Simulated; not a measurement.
All-electron atom: Ce I in [Xe] 4f1 5d1 6s2.

Calculated with a radial shooting solver on a logarithmic mesh with Libxc functionals: scalar-relativistic Kohn-Sham, exchange-only r2SCAN, spin-polarised, spherical densities, finite nucleus; open shells are filled with parallel spins first (spin-orbit coupling, left out, can overturn this in heavy ions); meta-GGA in the generalised Kohn-Sham scheme; Fermi nuclear charge, rms radius 4.8771 fm.

Energy parts (eV):
total: -241036.61
kinetic: 255549.41
electron-nucleus: -583951.46
Hartree: 92985.37
exchange: -5619.93

Orbitals (lengths in bohr, moments of r in powers of bohr; <r^-3> diverges for s and p1/2; r(max) is where P^2 peaks; r(90%) holds 90 % of the orbital's charge):
| orbital | occ. | eigenvalue (eV) | r(90%) | <r> | r(max) | <r^-3> |
|---|---|---|---|---|---|---|
| 1s up | 1 | -40334.22 | 0.0443 | 0.02458 | 0.01574 | - |
| 1s down | 1 | -40334.22 | 0.0443 | 0.02458 | 0.01574 | - |
| 2s up | 1 | -6477.714 | 0.163 | 0.1052 | 0.08902 | - |
| 2s down | 1 | -6477.679 | 0.163 | 0.1052 | 0.08902 | - |
| 2p up | 3 | -5798.024 | 0.150 | 0.09238 | 0.07169 | 7974 |
| 2p down | 3 | -5798.000 | 0.150 | 0.09238 | 0.07169 | 7974 |
| 3s up | 1 | -1402.303 | 0.408 | 0.2781 | 0.2543 | - |
| 3s down | 1 | -1401.971 | 0.408 | 0.2780 | 0.2543 | - |
| 3p up | 3 | -1184.743 | 0.414 | 0.2763 | 0.2490 | 1603 |
| 3p down | 3 | -1184.405 | 0.414 | 0.2763 | 0.2490 | 1604 |
| 3d up | 5 | -875.8919 | 0.396 | 0.2536 | 0.2055 | 218.6 |
| 3d down | 5 | -875.6043 | 0.396 | 0.2535 | 0.2055 | 218.7 |
| 4s up | 1 | -287.3669 | 0.915 | 0.6377 | 0.5934 | - |
| 4s down | 1 | -286.2767 | 0.914 | 0.6376 | 0.5933 | - |
| 4p up | 3 | -215.7849 | 0.980 | 0.6748 | 0.6192 | 341.2 |
| 4p down | 3 | -214.6710 | 0.979 | 0.6747 | 0.6190 | 341.4 |
| 4d up | 5 | -112.3178 | 1.12 | 0.7446 | 0.6523 | 38.53 |
| 4d down | 5 | -111.1578 | 1.12 | 0.7444 | 0.6521 | 38.55 |
| 4f up | 1 | -4.3768 | 1.94 | 1.114 | 0.7080 | 4.206 |
| 4f down | 0 | -3.1269 | 1.93 | 1.114 | 0.7075 | 4.223 |
| 5s up | 1 | -41.6832 | 2.20 | 1.532 | 1.379 | - |
| 5s down | 1 | -40.6163 | 2.20 | 1.531 | 1.380 | - |
| 5p up | 3 | -23.9106 | 2.57 | 1.766 | 1.548 | 48.51 |
| 5p down | 3 | -22.7738 | 2.56 | 1.760 | 1.547 | 48.81 |
| 5d up | 1 | -2.6421 | 4.70 | 2.924 | 2.135 | 2.493 |
| 5d down | 0 | -1.4690 | 5.39 | 3.197 | 2.121 | 2.269 |
| 6s up | 1 | -3.4879 | 6.46 | 4.419 | 3.808 | - |
| 6s down | 1 | -2.8573 | 7.12 | 4.817 | 4.038 | - |
| 6p up | 0 | -0.8097 | 8.50 | 5.675 | 4.678 | 3.705 |
| 6p down | 0 | -0.6499 | 8.90 | 6.056 | 5.183 | 2.583 |

The highest occupied level is 5d up at -2.642 eV. The configuration is held as typed, so some empty levels lie below it. The density falls to 0.001 e/bohr^3 at r = 5.54 bohr. Spin moment in Bohr magnetons: 2. For comparison, the ionisation energy in NIST's Atomic Spectra Database is 5.539 eV (measured). In exact Kohn-Sham theory the highest level is minus the ionisation energy, but local and semilocal functionals leave it too shallow, through self-interaction and a potential that decays too fast; potentials with the right tail come closer. The electron density at the nucleus is 3.975e+05 e/bohr^3 (large components only). Summed over all electrons, <r^2> = 98.81 bohr^2, which gives a Langevin (diamagnetic) susceptibility term of -78.3 x 10^-6 cm^3/mol. The spin density at the nucleus is 2.306 e/bohr^3 (1s 0.048, 2s -0.166, 3s -1.557, 4s -0.233, 5s 0.115, 6s 4.097).

The calculation behind this took 0.31 s (wall time) on one thread (processor not recorded).
